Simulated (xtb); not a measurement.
Someone meant to run GFN2-xTB run with xtb on sulfuric acid (H2O4S), singlet, at a GFN2-xTB geometry, atoms displaced at random by about 0.06 Å a coordinate.

Input for xtb:
```
$ xtb mol.xyz --gfn 2 --chrg 0 --uhf 0 --ohess --iterations 3 --json

# file mol.xyz
7

O     -0.60454285     1.37496927     0.27208080
S     -0.14691657    -0.02923335    -0.01008850
O     -0.64057580    -0.50752788    -1.31125706
O     -0.27020490    -1.00764346     1.18364936
O      1.54965115     0.16625083    -0.20816534
H     -0.85703188     1.75166759    -0.61705065
H      1.85275100    -0.05377205     0.74263968
```

What the program printed (banner, timings and long lists left out):

```
          :  Broyden damping             0.4000000          :
          :  net charge                          0          :
          :  unpaired electrons                  0          :
          ...................................................

 iter      E             dE          RMSdq      gap      omega  full diag
   1    -20.5381209 -0.205381E+02  0.917E+00    7.68       0.0  T
   2    -20.5708681 -0.327472E-01  0.544E+00    6.76       1.0  T
   3    -20.5767570 -0.588890E-02  0.169E+00    6.44       1.0  T

   *** convergence criteria cannot be satisfied within 3 iterations ***

         #    Occupation            Energy/Eh            Energy/eV
      -------------------------------------------------------------
         1        2.0000           -0.8205982             -22.3296
       ...           ...                  ...                  ...
        10        2.0000           -0.5450864             -14.8326
        11        2.0000           -0.5282688             -14.3749
        12        2.0000           -0.5095939             -13.8668
        13        2.0000           -0.4865452             -13.2396
        14        2.0000           -0.4806770             -13.0799
ERROR STOP

Error termination. Backtrace:
        15        2.0000           -0.4677699             -12.7287
        16        2.0000           -0.4599150             -12.5149 (HOMO)
        17                         -0.2233549              -6.0778 (LUMO)
        18                         -0.1405295              -3.8240
        19                         -0.1052781              -2.8648
        20                         -0.0604249              -1.6442
        21                          0.0239417               0.6515
       ...                                ...                  ...
        27                          1.0157443              27.6398
      -------------------------------------------------------------
                  HL-Gap            0.2365601 Eh            6.4371 eV
             Fermi-level           -0.3416349 Eh           -9.2964 eV

########################################################################
[ERROR] Program stopped due to fatal error
-3- Single point calculation terminated
-2- xtb_calculator_singlepoint: Electronic structure method terminated
-1- scf: Self consistent charge iterator did not converge
########################################################################

abnormal termination of xtb
```

Find the mistake and give the fix.

--iterations 3 is too few SCF cycles. The run doesn't converge: `-1- scf: Self consistent charge iterator did not converge`. Mend: leave the default.
```diff
-$ xtb mol.xyz --gfn 2 --chrg 0 --uhf 0 --ohess --iterations 3 --json
+$ xtb mol.xyz --gfn 2 --chrg 0 --uhf 0 --ohess --json
```
The mended run converges to -20.55186 Eh.
